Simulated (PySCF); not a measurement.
Isomers of C3H15NSi3, mass 149.051 u with the commonest isotopes. The calculation used PBE0/pcSseg-1 in PySCF (dipole) on a GFN2-xTB geometry, gas phase. One conformer each, none proved a minimum here; rigid rotors.

Problem. Order these by dipole moment, smallest first.
A. `[CH3:1][Si@@H:2]([NH2:3])[Si@@H:4]([CH3:5])[CH2:6][SiH3:7]` with C1–Si2–N3–H -46° and 176°, C1–Si2–Si4–C5 -57°, Si2–Si4–C6–Si7 67°
B. `[CH3:1][SiH2:2][Si@:3]([CH3:4])([NH2:5])[CH2:6][SiH3:7]` with C1–Si2–Si3–C4 -73°, Si2–Si3–N5–H -57° and 165°, Si2–Si3–C6–Si7 173°
C. `[CH3:1][CH2:2][SiH2:3][CH2:4][N:5]([SiH3:6])[SiH3:7]` with C1–C2–Si3–C4 -174°, C2–Si3–C4–N5 -175°, Si3–C4–N5–Si6 -82°

Solution. B (0.67 D), C (1.07 D), A (1.23 D).

Problem. Order these by out-of-plane moment Σ m c² = (Ia + Ib − Ic)/2, largest first.
A. `[CH3:1][Si@@H:2]([NH2:3])[Si@@H:4]([CH3:5])[CH2:6][SiH3:7]` with C1–Si2–N3–H -46° and 176°, C1–Si2–Si4–C5 -57°, Si2–Si4–C6–Si7 67°
B. `[CH3:1][NH:2][SiH2:3][C@@H:4]([SiH3:5])[SiH2:6][CH3:7]` with C1–N2–Si3–C4 -177°, N2–Si3–C4–Si5 54°, Si3–C4–Si6–C7 -63°
C. `[CH3:1][CH2:2][SiH2:3][CH2:4][N:5]([SiH3:6])[SiH3:7]` with C1–C2–Si3–C4 -174°, C2–Si3–C4–N5 -175°, Si3–C4–N5–Si6 -82°
D. `[CH3:1][SiH2:2][Si@:3]([CH3:4])([NH2:5])[CH2:6][SiH3:7]` with C1–Si2–Si3–C4 -73°, Si2–Si3–N5–H -57° and 165°, Si2–Si3–C6–Si7 173°

Solution. D (90.55 u·Å²), A (82.98 u·Å²), B (56.06 u·Å²), C (39.99 u·Å²).

Problem. Order these by rotational constant A, smallest first.
A. `[CH3:1][Si@@H:2]([NH2:3])[Si@@H:4]([CH3:5])[CH2:6][SiH3:7]` with C1–Si2–N3–H -46° and 176°, C1–Si2–Si4–C5 -57°, Si2–Si4–C6–Si7 67°
B. `[CH3:1][NH:2][SiH2:3][C@@H:4]([SiH3:5])[SiH2:6][CH3:7]` with C1–N2–Si3–C4 -177°, N2–Si3–C4–Si5 54°, Si3–C4–Si6–C7 -63°
C. `[CH3:1][SiH2:2][Si@:3]([CH3:4])([NH2:5])[CH2:6][SiH3:7]` with C1–Si2–Si3–C4 -73°, Si2–Si3–N5–H -57° and 165°, Si2–Si3–C6–Si7 173°
D. `[CH3:1][CH2:2][SiH2:3][CH2:4][N:5]([SiH3:6])[SiH3:7]` with C1–C2–Si3–C4 -174°, C2–Si3–C4–N5 -175°, Si3–C4–N5–Si6 -82°

Solution. A (1733 MHz), C (1945 MHz), B (2027 MHz), D (2473 MHz).

```csv
SMILES,point group,Ia (u·Å²),Ib (u·Å²),Ic (u·Å²),κ,μa (D),μb (D),μc (D)
C[Si@@H](N)[Si@@H](C)C[SiH3],C1,291.67,635.85,761.57,-0.75,1.19,0.23,0.17
C[SiH2][Si@](C)(N)C[SiH3],C1,259.85,669.31,748.06,-0.87,0.58,0.29,0.15
CC[SiH2]CN([SiH3])[SiH3],C1,204.32,796.10,920.44,-0.91,0.85,0.08,0.64
CN[SiH2][C@@H]([SiH3])[SiH2]C,C1,249.26,639.91,777.05,-0.80,1.08,0.11,0.53
```

Cost: 4 timed runs behind this (PBE0/pcSseg-1 NMR shielding; inputs of 22 atoms) took 42 to 79 s of wall time each, on one thread of Arm Neoverse N1 or Arm Neoverse V1. The hosts were shared with other jobs, which can slow a run.
